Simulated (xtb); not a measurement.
C5H6N, charge +1, quintet, geometry from GFN2-xTB of the parent state (a higher spin typed on purpose: for a closed-shell molecule this is an excited state); GFN2-xTB in xtb.

xtb was given this input:
```
$ xtb mol.xyz --gfn 2 --chrg 1 --uhf 4 --json

# file mol.xyz
12

C      1.41504936    -0.01665054     0.02539966
C      0.72751000     1.19271376     0.01992081
C     -0.65278842     1.17994359    -0.00502080
N     -1.30896303     0.01540225    -0.02349544
C     -0.68012288    -1.16425955    -0.01890450
C      0.69949906    -1.20950502     0.00569351
H      2.49438439    -0.02935082     0.04477335
H      1.25634724     2.13261381     0.03481797
H     -1.23661585     2.08880967    -0.01034767
H     -2.32754940     0.02738771    -0.04177872
H     -1.28498279    -2.05913863    -0.03491417
H      1.20627489    -2.16159089     0.00938526
```

The log (banner, timings and long lists left out):

```
   ID    Z sym.   atoms
    1    6 C      1-3, 5, 6
    2    7 N      4
    3    1 H      7-12

           -------------------------------------------------
          |                Calculation Setup                |
           -------------------------------------------------

           -------------------------------------------------
          |                 G F N 2 - x T B                 |
           -------------------------------------------------

          ...................................................
          :                      SETUP                      :
          :.................................................:
          :  # basis functions                  30          :
          :  # atomic orbitals                  30          :
          :  # shells                           18          :
          :  # electrons                        30          :
          :  max. iterations                   250          :
          :  Hamiltonian                  GFN2-xTB          :
          :  restarted?                      false          :
          :  GBSA solvation                  false          :
          :  PC potential                    false          :
          :  electronic temp.          300.0000000     K    :
          :  accuracy                    1.0000000          :
          :  -> integral cutoff          0.2500000E+02      :
          :  -> integral neglect         0.1000000E-07      :
          :  -> SCF convergence          0.1000000E-05 Eh   :
          :  -> wf. convergence          0.1000000E-03 e    :
          :  Broyden damping             0.4000000          :
          :  net charge                          1          :
          :  unpaired electrons                  4          :
          ...................................................

 iter      E             dE          RMSdq      gap      omega  full diag
   1    -16.0772811 -0.160773E+02  0.515E+00    3.51       0.0  T
   2    -16.1714861 -0.942050E-01  0.287E+00    3.36       1.0  T
   3    -16.1881362 -0.166501E-01  0.145E+00    3.29       1.0  T
   4    -16.1636401  0.244960E-01  0.163E+00    3.56       1.0  T
   5    -16.1919538 -0.283137E-01  0.267E-01    3.38       1.0  T
   6    -16.1923828 -0.428994E-03  0.153E-01    3.38       1.0  T
   7    -16.1924755 -0.926773E-04  0.127E-01    3.38       1.0  T
   8    -16.1925054 -0.298914E-04  0.520E-02    3.38       1.0  T
   9    -16.1925153 -0.997735E-05  0.873E-03    3.39       3.3  T
  10    -16.1925154 -0.691854E-07  0.274E-03    3.39      10.5  T
  11    -16.1925152  0.192147E-06  0.405E-03    3.39       7.1  T
  12    -16.1925155 -0.258909E-06  0.428E-04    3.39      67.4  T
  13    -16.1925155 -0.712177E-09  0.380E-04    3.39      76.0  T

   *** convergence criteria satisfied after 13 iterations ***

         :::::::::::::::::::::::::::::::::::::::::::::::::::::
         ::                     SUMMARY                     ::
         :::::::::::::::::::::::::::::::::::::::::::::::::::::
         :: total energy             -15.893989311072 Eh    ::
         :: gradient norm              0.159792282234 Eh/a0 ::
         :: HOMO-LUMO gap              3.386305667099 eV    ::
         ::.................................................::
         :: SCC energy               -16.192508984031 Eh    ::
         :: -> isotropic ES            0.096388701228 Eh    ::
         :: -> anisotropic ES         -0.012735322773 Eh    ::
         :: -> anisotropic XC          0.011169384058 Eh    ::
         :: -> dispersion             -0.006650089160 Eh    ::
         :: repulsion energy           0.298519672959 Eh    ::
         :: add. restraining           0.000000000000 Eh    ::
         :: total charge               0.999999999998 e     ::
         :::::::::::::::::::::::::::::::::::::::::::::::::::::

           -------------------------------------------------
          |                Property Printout                |
[...]
        21                         -0.0442783              -1.2049
        22                         -0.0333167              -0.9066
        23                         -0.0296963              -0.8081
        24                         -0.0113288              -0.3083
        25                          0.1545988               4.2068
        26                          0.1969183               5.3584
        27                          0.2091629               5.6916
        28                          0.2155314               5.8649
       ...                                ...                  ...
        30                          0.4390129              11.9461
      -------------------------------------------------------------
                  HL-Gap            0.1244444 Eh            3.3863 eV
             Fermi-level           -0.5085871 Eh          -13.8394 eV

     #   Z          covCN         q      C6AA      α(0)
     1   6 C        2.924    -0.033    28.812     8.803
     2   6 C        2.915    -0.004    28.129     8.697
     3   6 C        2.868     0.036    27.187     8.547
     4   7 N        2.704    -0.033    21.885     6.948
     5   6 C        2.868     0.036    27.187     8.547
     6   6 C        2.915    -0.004    28.129     8.697
     7   1 H        0.926     0.190     1.148     1.676
     8   1 H        0.926     0.147     1.411     1.858
     9   1 H        0.926     0.138     1.475     1.899
    10   1 H        0.860     0.241     0.920     1.502
    11   1 H        0.926     0.138     1.475     1.899
    12   1 H        0.926     0.147     1.411     1.858

 Mol. C6AA /au·bohr⁶  :       1435.654735
 Mol. C8AA /au·bohr⁸  :      35199.273951
 Mol. α(0) /au        :         60.930229

Wiberg/Mayer (AO) data.
largest (>0.10) Wiberg bond orders for each atom

 ---------------------------------------------------------------------------
     #   Z sym  total        # sym  WBO       # sym  WBO       # sym  WBO
 ---------------------------------------------------------------------------
     1   6 C    3.629 --     6 C    1.263     2 C    1.263     7 H    0.783
     2   6 C    3.545 --     1 C    1.263     3 C    1.012     8 H    0.877
                             6 C    0.227
     3   6 C    3.438 --     4 N    1.197     2 C    1.012     9 H    0.898
                             5 C    0.119
     4   7 N    3.469 --     3 C    1.197     5 C    1.197    10 H    0.881
     5   6 C    3.438 --     4 N    1.197     6 C    1.012    11 H    0.898
                             3 C    0.119
     6   6 C    3.545 --     1 C    1.263     5 C    1.012    12 H    0.877
                             2 C    0.227
     7   1 H    0.866 --     1 C    0.783
     8   1 H    0.916 --     2 C    0.877
     9   1 H    0.939 --     3 C    0.898
    10   1 H    0.923 --     4 N    0.881
    11   1 H    0.939 --     5 C    0.898
    12   1 H    0.916 --     6 C    0.877
 ---------------------------------------------------------------------------

Topologies differ in total number of bonds
Writing topology from bond orders to xtbtopo.mol

molecular dipole:
                 x           y           z       tot (Debye)
 q only:       -0.244       0.003      -0.004
   full:       -0.349       0.004      -0.006       0.888
molecular quadrupole (traceless):
                xx          xy          yy          xz          yz          zz
 q only:        7.016      -0.042       3.538       0.316       0.080     -10.554
  q+dip:        9.075      -0.054       4.678       0.411       0.104     -13.754
   full:        8.499      -0.060       3.553       0.370       0.088     -12.053

           -------------------------------------------------
          | TOTAL ENERGY              -15.893989311072 Eh   |
          | GRADIENT NORM               0.159792282234 Eh/α |
          | HOMO-LUMO GAP               3.386305667099 eV   |
           -------------------------------------------------

normal termination of xtb
```
